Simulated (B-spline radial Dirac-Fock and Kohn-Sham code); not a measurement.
## X-ray emission lines of Am

System: atomic americium, 1s2 2s2 2p6 3s2 3p6 3d10 4s2 4p6 4d10 4f14 5s2 5p6 5d10 5f7 6s2 6p6 6d1 7s1 (an excited configuration).

Input file task.json (cfg lists n, l and occupation; rrms is the nuclear radius in fm):

```json
{"items": [{
  "Z": 95,
  "q": 0,
  "cfg": [[1, 0, 2], [2, 0, 2], [2, 1, 6], [3, 0, 2], [3, 1, 6], [3, 2, 10], [4, 0, 2], [4, 1, 6], [4, 2, 10], [4, 3, 14], [5, 0, 2], [5, 1, 6], [5, 2, 10], [5, 3, 7], [6, 0, 2], [6, 1, 6], [6, 2, 1], [7, 0, 1]],
  "A": 243,
  "rrms": 5.9048,
  "do": ["binding"]
}]}
```

Command: `python xray_run.py task.json out`

Model: Dirac-Fock (average of configuration) total-energy differences with a finite nucleus, the Breit interaction including its frequency dependence, and self-energy and vacuum-polarisation corrections. Program: an atomic code on a B-spline grid. A line energy is the difference of two single-hole energies; the list is a selection of electric-dipole transitions between resolved j subshells. No correlation.

```csv
line,energy (keV),wavelength (Å)
K-N3,123.798,0.10015
K-N2,123.520,0.10038
K-M3,120.261,0.10310
K-M2,119.220,0.10400
K-L3,106.460,0.11646
K-L2,102.019,0.12153
L1-O3,23.580,0.52580
L2-O4,22.827,0.54315
L1-N3,22.642,0.54759
L1-N2,22.364,0.55440
L2-N4,22.062,0.56197
L2-N1,21.323,0.58147
L1-M3,19.104,0.64899
L2-M4,18.851,0.65769
L3-O5,18.396,0.67396
L3-O1,18.137,0.68360
L1-M2,18.064,0.68637
L3-N5,17.672,0.70157
L3-N4,17.622,0.70359
L3-N1,16.882,0.73442
L2-M1,16.810,0.73754
L3-M5,14.615,0.84832
L3-M4,14.411,0.86036
L3-M1,12.370,1.0023
M3-N5,3.8714,3.2026
M4-N6,3.6364,3.4095
M5-N7,3.4448,3.5991
M5-N6,3.4317,3.6129
M5-N3,2.7231,4.5530
M4-N2,2.6497,4.6791
```

Values without a named source are computed, but for edge energies of neutral atoms, which are taken from tables.
